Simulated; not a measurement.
Values are calculated unless marked as measured or tabulated.
Cd2+, configuration [Ar] 3d10 4s2 4p5 4d10 5s1 (not the ground configuration). Level of theory: Dirac Kohn-Sham, exchange-only PBE, spin-unpolarised, spherical densities, point nucleus; open shells fill j = l - 1/2 first (a radial shooting solver on a logarithmic mesh with Libxc functionals).

Normalised radial functions P(r) = r R(r) (large component), r in bohr:

r	3d5/2	5s1/2	5p3/2
0.003326	0.0001	0.0461	0.0017
0.004436	0.0003	0.0569	0.0030
0.005916	0.0006	0.0688	0.0051
0.007954	0.0014	0.0810	0.0087
0.01061	0.0032	0.0907	0.0143
0.01415	0.0071	0.0950	0.0232
0.01887	0.0157	0.0891	0.0364
0.02517	0.0336	0.0673	0.0549
0.03384	0.0713	0.0236	0.0791
0.04514	0.1425	-0.0386	0.1041
0.0602	0.2711	-0.1072	0.1217
0.08029	0.4836	-0.1529	0.1170
0.108	0.8056	-0.1339	0.0711
0.144	1.1940	-0.0271	-0.0188
0.192	1.5608	0.1318	-0.1262
0.2561	1.7504	0.2327	-0.1854
0.3416	1.6284	0.1543	-0.1257
0.4593	1.1929	-0.1082	0.0618
0.6126	0.6639	-0.3387	0.2518
0.817	0.2618	-0.2963	0.2825
1.09	0.0668	0.0567	0.0813
1.465	0.0093	0.4998	-0.2642
1.954	0.0007	0.7316	-0.5534
2.606	0.0000	0.6654	-0.6550
3.476	0.0000	0.4112	-0.5400
4.636	0.0000	0.1647	-0.3051
6.233	0.0000	0.0359	-0.1031
8.314	0.0000	0.0040	-0.0196

3d5/2: eigenvalue -416.14 eV, 0 radial nodes, <r> = 0.336 bohr, 90 % of the charge inside 0.531 bohr. 5s1/2: eigenvalue -22.580 eV, 4 radial nodes at r = 0.0381, 0.152, 0.412, 1.05 bohr, <r> = 2.42 bohr, 90 % of the charge inside 3.52 bohr. 5p3/2 (empty): eigenvalue -15.407 eV, 3 radial nodes at r = 0.137, 0.422, 1.17 bohr, <r> = 2.97 bohr, 90 % of the charge inside 4.36 bohr.

The calculation behind this needed 0.14 s on one thread (processor not recorded).
